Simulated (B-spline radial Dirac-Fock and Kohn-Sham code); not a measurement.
These are calculated numbers from a radial finite-basis atomic code; the model is Dirac-Fock ΔSCF + Breit + QED. Free neutral atoms.

Q: Order these X-ray lines by photon energy, lowest first.
A. Bk Mβ
B. Sn Lγ2
C. Xe Lβ1
D. Bk Mα2
E. Ce Lβ6
F. Sm Lℓ

A: D (3616.8 eV), A (3842.5 eV), B (4369.6 eV), C (4418.4 eV), F (4987.6 eV), E (5423.9 eV).
